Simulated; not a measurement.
Isolated molecules relaxed with PBE0-D4/def2-TZVP; ΔE leaves out vibrations. CCSD(T)/CBS adds triple-zeta CCSD(T) − MP2 to the extrapolated MP2 energy (def2 sets, frozen cores). This one scheme is used for every species. DFT in def2-TZVPP. B3LYP here is the variant with VWN-RPA as its local correlation; programs differ in this. One conformer a species, not always the lowest.

Consider the formal exchange of groups at the Si–N bond: `O/C=N/[SiH3]` + `NC(N)O` → `NC(N)(O)[SiH3]` + `N=CO`.

```json
{"level": "ωB97X-V", "ΔE (kJ/mol)": "78.7"}
{"level": "ωB97M-V", "ΔE (kJ/mol)": "77.7"}
{"level": "r2SCAN", "ΔE (kJ/mol)": "77.8"}
{"level": "B3LYP", "ΔE (kJ/mol)": "85.4"}
{"level": "CCSD(T)/def2-TZVPP", "ΔE (kJ/mol)": "79.2"}
{"level": "HF/CBS(def2)", "ΔE (kJ/mol)": "105.8"}
{"level": "MP2/CBS(def2)", "ΔE (kJ/mol)": "83.0"}
{"level": "CCSD/CBS(def2)", "ΔE (kJ/mol)": "82.0"}
```

**Question.** What does CCSD(T)/CBS give? (Estimate.)

**Answer.** The calculation gave: +78.4 kJ/mol. The listed levels differ from it by 0.3, -0.7, -0.6, 7.0, 0.8, 27.4, 4.6, 3.6 kJ/mol.

Largest T1 diagnostic among the species: 0.014.

The D4 term adds −6.5 kJ/mol with B3LYP and −3.5 kJ/mol with PBE0; it sums over pairs of atoms, weighted by their polarisabilities, and B3LYP, whose exchange is more repulsive, gets the larger term. From PBE to PBE0 (25 % exact exchange), in def2-TZVPP and without D4, ΔE moves by +7.1 kJ/mol. In def2-TZVPP, CCSD(T) changes the Hartree–Fock value by −25.7 kJ/mol (the triples alone add −3.6 kJ/mol) and MP2 changes it by −21.1 kJ/mol.

CCSD(T)/CBS has its own doubt, a few kJ/mol and more with outer-core shells, so smaller differences from it don't rank the levels.

Wall times of runs on species here (6 to 13 atoms): PBE0-D4/def2-TZVPP single point (4 runs), 0.85 to 3.5 s each on 2 to 4 threads; wB97X-V/def2-TZVPP single point (4 runs), 2.7 to 9 s each on 2 to 4 threads; PBE0-D4/def2-TZVP relaxation (4 runs), 8 to 60 s each on 2 to 4 threads; PBE0-D4/def2-TZVP vibrational analysis (3 runs), 23 s to 2.1 min each on 2 threads. They ran on various AMD EPYC and Arm Neoverse processors. The hosts were shared, so the times are rough. The program was a development build.
